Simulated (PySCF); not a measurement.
Several orderings of computed values.

Each SMILES stands for a single optimised conformer of the isolated species, non-relativistic unless stated; the electronic structure was computed with PySCF and density fitting.

The conformers computed, where there is a choice (atom-mapped SMILES and torsion angles):
- `[SiH3:1]/[CH:2]=[CH:3]/[Si@@H:4]([O:5][SiH3:6])[CH:7]1[CH2:8][CH2:9]1`: C2–C3–Si4–O5 -2°, C3–Si4–O5–Si6 52°, C3–Si4–C7–C8 -142°
- `[CH:1]#[C:2][C@H:3]1[SiH2:4][C@H:5]([S:6]([CH3:7])(=[O:8])=[O:9])[SiH2:10]1`: Si4–C5–S6–C7 82°
- `[F:1][CH2:2][C@@H:3]1[O:4][C@@H:5]([F:6])[C@H:7]1[CH2:8][Cl:9]`: F1–C2–C3–O4 64°, C5–C7–C8–Cl9 164°
- `[CH3:1][CH2:2][C@@H:3]1[CH2:4][C@H:5]([F:6])[C@H:7]1[O:8][CH2:9][F:10]`: C1–C2–C3–C4 -73°, C5–C7–O8–C9 -83°, C7–O8–C9–F10 -70°
- `[H]/[N:4]=[CH:3]/[C:2](=[CH2:1])[Si@@H:5]([NH2:6])[F:7]`: C1–C2–C3–N4 -26°, C1–C2–Si5–N6 120°, H–N6–Si5–C2 -53°, H–N6–Si5–C2 164°
- `[CH2:1]=[CH:2]/[CH:3]=[CH:4]\[C:5](=[CH2:6])[CH2:7][CH3:8]`: C1–C2–C3–C4 179°, C3–C4–C5–C6 179°, C4–C5–C7–C8 -77°

The conformers of `C#C[C@@]1([S@@](C)=O)C[SiH2]O[SiH2]1` and `O[SiH2]SC[SiH2]c1ccco1` aren't listed.

(1) Rank by HOMO energy, lowest first (PBE0/pcSseg-1 at GFN2-xTB geometries).
A. `C#C[C@H]1[SiH2][C@H](S(C)(=O)=O)[SiH2]1`
B. `O[SiH2]SC[SiH2]c1ccco1`
C. `ClC[C@@H]1[C@H](F)O[C@H]1CF`
D. `C#C[C@@]1([S@@](C)=O)C[SiH2]O[SiH2]1`
E. `CC[C@@H]1C[C@@H]([C@H]1OCF)F`
F. `[SiH3]/C=C/[Si@@H](O[SiH3])C1CC1`

(2) Rank by dipole moment, highest first (PBE0/pcSseg-1 at GFN2-xTB geometries).
A. `CC[C@@H]1C[C@H](F)[C@H]1OCF`
B. `[SiH3]/C=C/[Si@@H](O[SiH3])C1CC1`
C. `FC[C@@H]1O[C@@H](F)[C@H]1CCl`
D. `C#C[C@H]1[SiH2][C@H](S(C)(=O)=O)[SiH2]1`

(3) Rank by HOMO–LUMO gap, highest first (PBE0/pcSseg-1 at GFN2-xTB geometries).
A. `[C@@H]1(F)O[C@@H](CF)[C@@H]1CCl`
B. `[Si@@H](C1CC1)(O[SiH3])/C=C/[SiH3]`
C. `[C@H]1(C#C)[SiH2][C@H](S(=O)(=O)C)[SiH2]1`
D. `CC[C@@H]1C[C@H](F)[C@H]1OCF`

(4) Give the two extremes of that set in kcal/mol.

(5) Rank by smallest rotational constant, highest first (GFN2-xTB).
A. `CC[C@@H]1C[C@H](F)[C@H]1OCF`
B. `C=C/C=C\C(=C)CC`
C. `FC[C@@H]1O[C@@H](F)[C@H]1CCl`
D. `O([SiH3])[Si@@H](C1CC1)/C=C/[SiH3]`
E. `[H]/N=C/C(=C)[Si@@H](N)F`
F. `C#C[C@H]1[SiH2][C@H](S(C)(=O)=O)[SiH2]1`

## Answers

(1) C (-8.50 eV), E (-7.97 eV), F (-7.75 eV), A (-7.20 eV), D (-6.98 eV), B (-6.64 eV).

(2) D (3.75 D), A (1.95 D), B (0.88 D), C (0.72 D).

(3) D (9.25 eV), A (9.00 eV), B (7.04 eV), C (6.44 eV).

(4) `C#C[C@H]1[SiH2][C@H](S(C)(=O)=O)[SiH2]1`: 148 kcal/mol; `CC[C@@H]1C[C@H](F)[C@H]1OCF`: 213 kcal/mol.

(5) E (1.280 GHz), B (0.986 GHz), C (0.714 GHz), A (0.623 GHz), F (0.512 GHz), D (0.442 GHz).

Cost: 8 timed runs behind this (inputs of 14 to 23 atoms) took 61 s to 2.3 min of wall time each (median 1.8 min), on one thread of Arm Neoverse N1 or Arm Neoverse V1. The hosts were shared with other jobs.
